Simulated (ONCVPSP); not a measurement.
## Transferability test, ONCV potential for berkelium

* Element: Bk (Z = 97)
* Generator: ONCVPSP 4.0.1
* Type: optimised norm-conserving Vanderbilt (ONCV)
* Functional: PBE
* Relativity: fully relativistic
* Frozen core: [Xe] 4f14 5d10
* Valence charge: 19
* Reference configuration: 5f9 6s2 6p6 7s2
* Partial waves: 6s+7s: rc 2.05 bohr, ncon 4, nbas 7, qcut 6.8 1/bohr, 3 projectors, debl 2.4 Ha; 6p: rc 2.60 bohr, ncon 4, nbas 9, qcut 5.2 1/bohr, 2 projectors, debl 3.2 Ha; d scattering state at 0.1 Ha: rc 2.10 bohr, ncon 4, nbas 7, qcut 5 1/bohr, 2 projectors, debl 2.9 Ha; 5f: rc 1.55 bohr, ncon 4, nbas 9, qcut 12.5 1/bohr, 2 projectors, debl 3.2 Ha
* Local potential: polynomial inside 1.10 bohr (lpopt 5, dvloc0 3 Ha)
* Core correction: Teter function, fcfact 2.75, rcfact 1.55

Open shells are filled in proportion to 2j + 1.

In the d channel the program set the typed energies aside and used 0.050, 2.950 Ha (j = l + 1/2; the other j can differ).

Energies are relative to the spin-unpolarised reference configuration 5f9 6s2 6p6 7s2; without spin polarisation the order of configurations can differ from experiment. Not all tests gave a result: 1 of 4 tests not solved or not reliable.

```json
{"valence configuration": "5f9 6s2 6p6 7s1", "charge": "+1", "ΔE all-electron (eV)": "6.548", "error AE − PS (meV)": "+0.9"}
{"valence configuration": "5f9 6s2 6p6 7s0", "charge": "+2", "ΔE all-electron (eV)": "18.739", "error AE − PS (meV)": "+0.7"}
{"valence configuration": "5f8 6s2 6p6 7s2", "charge": "+1", "ΔE all-electron (eV)": "9.102", "error AE − PS (meV)": "+20"}
```

Levels in the configuration 5f9 6s2 6p6 7s1:

```json
{"level": "5f j=7/2", "all-electron (eV)": "-9.316", "pseudo (eV)": "-9.317"}
{"level": "5f j=5/2", "all-electron (eV)": "-10.775", "pseudo (eV)": "-10.776"}
{"level": "6s j=1/2", "all-electron (eV)": "-60.700", "pseudo (eV)": "-60.696"}
{"level": "6p j=3/2", "all-electron (eV)": "-27.496", "pseudo (eV)": "-27.489"}
{"level": "6p j=1/2", "all-electron (eV)": "-39.623", "pseudo (eV)": "-39.615"}
{"level": "7s j=1/2", "all-electron (eV)": "-9.259", "pseudo (eV)": "-9.259"}
```

Note: ghosts flagged at negative energy: s at -214.5 eV; GHOST(+) flagged for p3/2 at 14.6 eV, p1/2 at 64.5 eV, d5/2 at 127.5 eV, d3/2 at 138.4 eV. A true bound ghost makes a file unfit for plane-wave use.

Cost: the ONCVPSP run behind this took 11 s (wall time) on one thread (processor not recorded).
